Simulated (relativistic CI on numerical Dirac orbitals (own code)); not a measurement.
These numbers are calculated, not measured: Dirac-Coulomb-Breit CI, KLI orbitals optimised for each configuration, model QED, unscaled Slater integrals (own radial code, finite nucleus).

The strongest absorption lines from the ground level of an ion, among the configurations computed and to levels below about 41300 eV (vacuum wavelength in nm, gf): 0.03839 (1), 0.03840 (1), 0.04211 (0.56), 0.05532 (1.3), 0.05551 (2), 0.05551 (2.7), 0.06805 (0.57), 0.10899 (0.61).

(1) Which ion is it?
A. Rg CI
B. Rg CIII
C. Lr XCV
D. Rg CV

Answers

(1) B. Rg CIII has 9 electrons and the ground level 2s2 2p5 2P°_3/2; the strongest line goes to 2s2 2p4 3d 2D_5/2. The pattern of lines fixes the number of electrons, and along that sequence the line energies rise steadily with the charge (about as its square where n changes within one kind of shell, about linearly where n is kept but much faster in heavy ions where fine structure, which grows about as Z⁴, sets the gap, and irregularly where shells cross), which fixes Z. Configurations outside the model, such as inner-shell arrays, can give stronger lines. At this charge energies of transitions that change n are usually good to better than 1 %, and those within a shell (Δn = 0) to a few per cent.

LS names give the leading component of a level, which can be under half, so a name can repeat, a term be missing and a line seem to break the LS rules.

Time and hardware: the calculation behind this took 0.53 s of wall time on one thread (processor not recorded).
